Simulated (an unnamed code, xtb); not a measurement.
# CH3AlOSb−: which of two structures lies lower

We compare a, a singlet given by its coordinates, with b, a singlet given by its coordinates. Both are isolated ions in the gas phase, relaxed with B3LYP-D3(BJ)/def2-SVPD.

a (Å):

```xyz
7

C    -2.0129    2.2886   -1.8760
Al   -1.4294    0.7857   -0.6236
O    -0.8674    2.0618    0.5795
Sb   -1.3892    3.6520   -0.5412
H    -2.4648    2.5269   -2.8466
H    -0.2139   -0.1420   -1.1854
H    -2.6418   -0.1405   -0.0528
```

Close contacts (Å): C1–Al2 2.04, C1–Sb4 2.01, Al2–O3 1.84, Al2–Sb4 2.87, O3–Sb4 2.01, C1–H5 1.10, Al2–H6 1.63, Al2–H7 1.63.

b (Å):

```yaml
atoms:
  - { symbol: C, position_ang: [-2.9110, 1.8294, -0.9673] }
  - { symbol: Al, position_ang: [-0.4444, 1.3756, -0.8867] }
  - { symbol: O, position_ang: [-2.2158, 0.7442, -1.1919] }
  - { symbol: Sb, position_ang: [-1.9316, 3.5993, -0.4318] }
  - { symbol: H, position_ang: [-4.0068, 1.7108, -1.0858] }
  - { symbol: H, position_ang: [0.1983, 0.5521, 0.3456] }
  - { symbol: H, position_ang: [0.4068, 1.2229, -2.2513] }
```

Close contacts (Å): C1–O3 1.31, C1–Sb4 2.09, Al2–O3 1.91, Al2–Sb4 2.71, C1–H5 1.11, Al2–H6 1.62, Al2–H7 1.62.

Estimate which is lower in electronic energy at CCSD(T)/def2-SVPD + ΔMP2/def2-TZVPPD, and by roughly how much.

The CCSD(T)/def2-SVPD + ΔMP2/def2-TZVPPD calculation puts structure b lower, by 0.128 eV.

Level by level:

| level | geometry | E(b) − E(a) (eV) | departure from the last row (eV) | job, with rough time for the two |
| --- | --- | --- | --- | --- |
| B3LYP-D3(BJ)/def2-SVPD | B3LYP-D3(BJ)/def2-SVPD | −0.479 | −0.350 | optimisation, 58 s |
| HF/def2-SVPD | B3LYP-D3(BJ)/def2-SVPD | −0.657 | −0.528 | part of the CCSD(T) run |
| MP2/def2-SVPD | B3LYP-D3(BJ)/def2-SVPD | −0.096 | +0.033 | part of the CCSD(T) run |
| CCSD(T)/def2-SVPD | B3LYP-D3(BJ)/def2-SVPD | −0.209 | −0.081 | single point |
| CCSD(T)/def2-SVPD + ΔMP2/def2-TZVPPD | B3LYP-D3(BJ)/def2-SVPD | −0.128 |  | single point, 57 s |

None of the levels shown reverses the order. The largest departure from CCSD(T)/def2-SVPD + ΔMP2/def2-TZVPPD is that of HF/def2-SVPD, 0.528 eV. Levels run at GFN2-xTB geometries aren't shown. The last row adds to CCSD(T) the change of the MP2 difference between the two basis sets, here +0.081 eV.

With harmonic frequencies from B3LYP-D3(BJ)/def2-SVPD (ideal gas, rigid rotor, one conformer each, 298.15 K, 1 atm): the zero-point term adds +0.045 eV; ΔH is −0.081 and ΔG −0.091 eV.

The T1 diagnostic of structures a and b is large, so the coupled-cluster value is less sure. The correlated steps freeze 11 core orbitals; the filled d shell of Sb is correlated, in a basis made for valence electrons. Atoms past krypton carry core potentials in the def2 sets and no spin–orbit term is included. Programs: unnamed code; the last row on 2 threads of Intel(R) Xeon(R) Platinum 8488C (Sapphire Rapids) on a shared host.
